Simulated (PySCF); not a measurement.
**Two-component Hartree-Fock for Np⁷⁵⁺ (neptunium, charge +75)**

Start: [Ar]. Calculated with PySCF 2.14 in an even-tempered Gaussian basis (17 s from 29 bohr⁻², ratio 2.4; 15 p from 38 bohr⁻², ratio 2.4; 4 d from 130 bohr⁻², ratio 2.6; 4 f from 200 bohr⁻², ratio 2.6): generalised Hartree-Fock with the X2C-1e Hamiltonian and a Gaussian nucleus; one run each with spin-orbit coupling (SO) switched off, then screened by Boettger's factors.

| spinor shell | electrons | ε, spin-free (eV) | ε, screened SO (eV) | weight of nominal j (screened SO) | rms radius, screened SO (bohr) |
| --- | --- | --- | --- | --- | --- |
| 1s1/2 | 2 | -126003.0 | -125924.6 | 1.000 | 0.0150 |
| 2s1/2 | 2 | -28976.9 | -28953.6 | 1.000 | 0.0603 |
| 2p1/2 | 2 | -25154.0 | -28188.3 | 1.000 | 0.0504 |
| 2p3/2 | 4 | -25154.0 | -24084.9 | 1.000 | 0.0597 |
| 3s1/2 | 2 | -11386.2 | -11379.2 | 1.000 | 0.147 |
| 3p1/2 | 2 | -10269.0 | -11067.3 | 1.000 | 0.139 |

Task: Where does 3p3/2 lie, and what is the 3p spin-orbit splitting (screened SO)?

Result: At -9978.8 eV, 1088.5 eV above 3p1/2.

```csv
quantity,spin-free,screened SO
E (hartree),-21821.21888,-21908.32891
M_J,0,0
⟨J²⟩,0.000,0.000
⟨L²⟩,0.000,0.163
⟨S²⟩,0.000,0.163
```

Breit and QED terms are absent; they matter most for the inner s and p1/2 levels.

Densities and radii are taken from the X2C orbitals without a picture-change correction, which distorts them close to the nucleus.

Without spin-orbit coupling the j labels of p, d and f shells carry no meaning; the spin-free column gives the mean over the occupied spinors of each nl shell.
